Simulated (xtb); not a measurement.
C₄H₆BFO, SMILES F/C=C1\OCB1C. All values are semi-empirical tight-binding results from xtb (GFN2-xTB unless named), good for trends rather than for accurate numbers. Geometry: GFN2-xTB. The structure was generated by enumeration; whether it is a known compound was not checked.

Optimised geometry:

```xyz
13

C     -2.1811    -1.3003    -0.7173
B     -1.2142    -0.2141    -0.1585
C     -1.2905     1.2244     0.5128
O      0.1583     1.2325     0.5870
C      0.3109    -0.0129     0.0097
C      1.4606    -0.6456    -0.2320
F      2.6757    -0.1520     0.0579
H     -1.9718    -1.4925    -1.7688
H     -3.2321    -1.0388    -0.6293
H     -2.0278    -2.2512    -0.2087
H     -1.7150     1.3197     1.5152
H     -1.6373     2.0709    -0.0843
H      1.5078    -1.6223    -0.6884
```
Charge 0, spin multiplicity 1.

* **point group as xtb finds it**: Cs
* **orbital gap**: 2.74 eV
* **dipole moment**: 4.20 D
* **zero-point energy**: 58.7 kcal/mol
* **G − E(el) at 298.15 K (modified RRHO)**: 38.2 kcal/mol
* **static polarisability (D4 model)**: 61.4 bohr³
* **solvation energy, GFN2-xTB/ALPB(water)**: -4.5 kcal/mol
* **solvation energy, GFN2-xTB/ALPB(toluene)**: -6.3 kcal/mol

Computed IR lines (harmonic; lines under 4 % of the strongest left out, lines within 3 cm⁻¹ merged):
ν (cm⁻¹): 496 (w), 833 (w), 853 (m), 1000 (m), 1085 (vs), 1111 (w), 1149 (s), 1258 (m), 1307 (s), 1377 (m), 1434 (w), 1678 (vs), 2941 (w), 2963 (w), 3006 (w), 3022 (w), 3047 (w), 3092 (w) (against the strongest line: vs over 80 %, s over 45 %, m over 15 %, w over 4 %, vw less)

**Question.** Give the atomic charges and the Wiberg bond orders between heavy atoms. (Estimate from the structure and the level; the computed values follow.)

**Answer.** charges (e) C1 -0.20, B2 0.25, C3 -0.01, O4 -0.29, C5 0.04, C6 0.10, F7 -0.20, H8 0.06, H9 0.05, H10 0.06, H11 0.05, H12 0.05, H13 0.05. Bond orders C1–B2 1.07, B2–C3 0.99, C3–O4 0.95, B2–C5 1.02, O4–C5 1.06, C5–C6 1.71, C6–F7 0.98.
